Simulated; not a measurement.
System: CH2NO, net charge 0, doublet state. It need not be the lowest isomer of its formula. SMILES: [NH]C=O

Atoms: N1, C2, O3, H4, H5. Bonds: N1-C2, N1-H4, C2-O3, C2-H5.

Optimised bond lengths (Å) and angles (degrees) at several levels: HF/def2-TZVP with the program; PBE/def2-TZVP with the program; B3LYP-D3(BJ)/def2-TZVP with the program; PBE0/def2-TZVP with the program; wB97X-V/def2-TZVP with the program.

| coordinate | HF/def2-TZVP | PBE/def2-TZVP | B3LYP-D3(BJ)/def2-TZVP | PBE0/def2-TZVP | wB97X-V/def2-TZVP |
|---|---|---|---|---|---|
| N1-C2 | 1.396 | 1.299 | 1.386 | 1.382 | … |
| N1-H4 | 1.010 | 1.022 | 1.025 | 1.024 | … |
| C2-O3 | 1.176 | 1.233 | 1.202 | 1.198 | … |
| C2-H5 | 1.094 | 1.144 | 1.115 | 1.116 | … |
| C2-N1-H4 | 110.9 | 117.3 | 111.6 | 111.5 | … |
| N1-C2-O3 | 124.5 | 139.2 | 125.9 | 126.0 | … |

With PBE the radical relaxes to a different structure, with H4-N1-C2-O3 planar and H4 anti to O3. At the other levels the N1-H4 bond is twisted far out of the N1-C2-O3 plane.

**Question.** Fill in the missing entries.

**Answer.** 
- N1-C2, wB97X-V/def2-TZVP: 1.393
- N1-H4, wB97X-V/def2-TZVP: 1.026
- C2-O3, wB97X-V/def2-TZVP: 1.201
- C2-H5, wB97X-V/def2-TZVP: 1.114
- C2-N1-H4, wB97X-V/def2-TZVP: 110.5
- N1-C2-O3, wB97X-V/def2-TZVP: 125.2
